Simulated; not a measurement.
Consider the formal exchange of groups at a C–C bond: `CCCC(C)=O` + `[F][Al]([F])[SiH3]` → `C[SiH2][Al]([F])[F]` + `CCCC=O`.

Computed with an electronic-structure code on PBE0-D4/def2-TZVP structures; ΔE is electronic, products minus reactants. CCSD(T)/CBS is the MP2 limit (def2-TZVPP, def2-QZVPP) plus CCSD(T) − MP2 in def2-TZVPP, frozen cores. DFT in def2-TZVPP. B3LYP here is the variant with VWN-RPA as its local correlation; programs differ in this. Each species was taken in one conformer, which may not be the lowest.

(1) Is it downhill or uphill in electronic energy at CCSD(T)/CBS, and by how much? (Estimate.)

(2) What do these levels give: B3LYP-D4, ωB97X-V, ωB97M-V, B2PLYP, PBE, B3LYP, HF/def2-TZVPP, MP2/def2-TZVPP, SCS-MP2/def2-TZVPP, CCSD(T)/def2-TZVPP, HF/def2-QZVPP, SCS-MP2/def2-QZVPP? (An estimate is asked.)

Largest T1 diagnostic among the species: 0.014.

## Answers

(1) The calculation gave: Downhill: ΔE = -0.12 eV.

(2) The calculation gave: B3LYP-D4 -0.13, ωB97X-V -0.10, ωB97M-V -0.13, B2PLYP -0.14, PBE -0.16, B3LYP -0.15, HF/def2-TZVPP -0.10, MP2/def2-TZVPP -0.12, SCS-MP2/def2-TZVPP -0.12, CCSD(T)/def2-TZVPP -0.11, HF/def2-QZVPP -0.10, SCS-MP2/def2-QZVPP -0.12 eV.

Wall-clock time of a run on species here: PBE0-D4/def2-TZVP vibrational analysis, 77 s. It ran on 2 threads (processor not recorded). Development build of the program.
